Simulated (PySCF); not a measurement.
Structure problem from calculated spectra and properties.

Elements present: C, F and H. Monoisotopic mass: 128.0438 u.

* NMR, other nuclei: isotropic shieldings of nuclei other than C and H, by class: 322 (1 F), 442 (1 F) ppm [GIAO PBE0/pcSseg-1]
* UV, strongest line: among the 8 lowest singlet transitions: S4 at 6.08 eV (204 nm, f = 0.520) [TDDFT B3LYP/def2-SVPD]
* UV, first state: lowest singlet excitation: 4.48 eV (277 nm, f = 0.030) [TDDFT B3LYP/def2-SVPD]
* Polarisability: 88.8 au [B3LYP/def2-SVPD]
* Rotational structure: rotational constants A, B, C: 4.049, 0.856, 0.710 GHz [GFN2-xTB]
* 13C NMR: chemical shifts (computed TMS as zero) by class: 158.9 (1 C), 149.6 (1 C), 145.2 (1 C), 142.2 (1 C), 130.6 (1 C), 104.9 (1 C), 83.2 (1 C) ppm [GIAO PBE0/pcSseg-1]
* 1H NMR: chemical shifts (computed TMS as zero) by class: 7.00 (1 H), 6.86 (1 H), 5.67 (2 H), 5.38 (1 H), 5.03 (1 H) ppm [GIAO PBE0/pcSseg-1]

Electronic properties: PySCF, gas phase, density fitting. Levels stand in brackets. Isolated species at its GFN2-xTB geometry (one conformer only). NMR classes are plain means over equivalent atoms (diastereotopic ones count apart unless rotation or inversion swaps them), as if these changed places fast.

Problem. Which formula fits the mass and the elements?

Solution. C7H6F2 (calculated 128.0438). No other formula that holds each of these elements comes within 0.0003 u with a fitting electron parity and a possible valence count.

Problem. Give a SMILES that accounts for the data.

Solution. Numbering: `[CH2:1]=[C:2]1[C:3]([CH2:4][F:5])=[CH:6]/[C:7]1=[CH:8]/[F:9]`. Its formula, C7H6F2, gives 4 degrees of unsaturation: 1 ring and 3 π bonds in the structure found. 7 carbons fall into 7 classes; from least to most shielded: fully substituted alkene carbon [C3] (158.9 ppm), fully substituted alkene carbon [C2] (149.6 ppm), vinylic C–F carbon [C8] (145.2 ppm), alkene CH carbon [C6] (142.2 ppm), fully substituted alkene carbon [C7] (130.6 ppm), terminal =CH2 carbon [C1] (104.9 ppm), sp3 C–F carbon [C4] (83.2 ppm). Hydrogen classes from least to most shielded: 1 H on an alkene CH carbon, C6 (7.00 ppm), 1 H on a vinylic C–F carbon, C8 (6.86 ppm), 2 H on an sp3 C–F carbon, C4 (5.67 ppm), 1 H on a terminal =CH2 carbon, C1 (5.38 ppm), 1 H on a terminal =CH2 carbon, C1 (5.03 ppm). The other shieldings belong to: 322 ppm, vinyl fluorine [F9]; 442 ppm, alkyl fluorine [F5]. S1 is mainly HOMO→LUMO (weight 0.77); the largest Löwdin shares of the orbital it empties are 0.20 on the vinylic C–F carbon, 0.20 on a fully substituted alkene carbon, 0.18 on a fully substituted alkene carbon and 0.16 on the alkene CH carbon, of the orbital it fills 0.29 on the alkene CH carbon, 0.21 on a fully substituted alkene carbon, 0.14 on the terminal =CH2 carbon and 0.09 on a fully substituted alkene carbon. The optimised geometry has point group Cs and is an asymmetric top. Structure: `C=C1C(CF)=C/C1=C/F`. Computed isomers that give other values at the same levels: `FC(F)c1ccccc1` (13C chemical shifts (computed TMS as zero) by class: 142.4 (1 C), 136.5 (1 C), 134.2 (2 C), 133.0 (2 C), 122.8 (1 C) ppm); `Cc1ccc(F)c(F)c1` (13C chemical shifts (computed TMS as zero) by class: 160.3 (1 C), 158.4 (1 C), 140.2 (1 C), 129.7 (1 C), 124.4 (1 C), 124.2 (1 C), 23.3 (1 C) ppm); `C#C[C@@]1(F)CC=C1CF` (13C chemical shifts (computed TMS as zero) by class: 156.7 (1 C), 140.9 (1 C), 87.2 (1 C), 84.8 (1 C), 83.9 (1 C), 82.4 (1 C), 47.4 (1 C) ppm). The assignments are read from this structure; whether some other isomer fits the data as well wasn't checked.

Conformer computed: `[CH2:1]=[C:2]1[C:3]([CH2:4][F:5])=[CH:6]/[C:7]1=[CH:8]/[F:9]`: C2–C3–C4–F5 180°.

Wall times with 15 atoms in the input: PBE0/pcSseg-1 NMR shielding (4 runs), 24 to 51 s each; TDDFT B3LYP/def2-SVPD, 78 s. They ran on one thread of Arm Neoverse V2 or Intel Xeon at 2.7 GHz (where recorded). This isn't a like-for-like benchmark. Some hosts were shared with other jobs, which can slow a run.
